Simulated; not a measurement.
All-electron atom: N IV in [He] 2s2 (the NIST ground configuration). All-electron calculation, non-relativistic Kohn-Sham, PBE, spin-unpolarised, spherical densities, point nucleus. Program: a radial shooting solver on a logarithmic mesh with Libxc functionals.

Normalised radial functions P(r) = r R(r), r in bohr:

r	1s
0.02151	0.6514
0.02892	0.8315
0.03889	1.0429
0.0527	1.2840
0.07085	1.5226
0.09526	1.7309
0.1281	1.8610
0.1736	1.8563
0.2334	1.6769
0.3138	1.3313
0.4252	0.8790
0.5717	0.4658
0.7686	0.1838
1.033	0.0487
1.401	0.0071
1.883	0.0005
2.532	0.0000
3.431	0.0000

1s: eigenvalue -450.58 eV, 0 radial nodes, <r> = 0.229 bohr, 90 % of the charge inside 0.410 bohr.

Timing: the calculation behind this took 0.03 s of wall time on one thread of Arm Neoverse V2. The host was shared with other jobs.
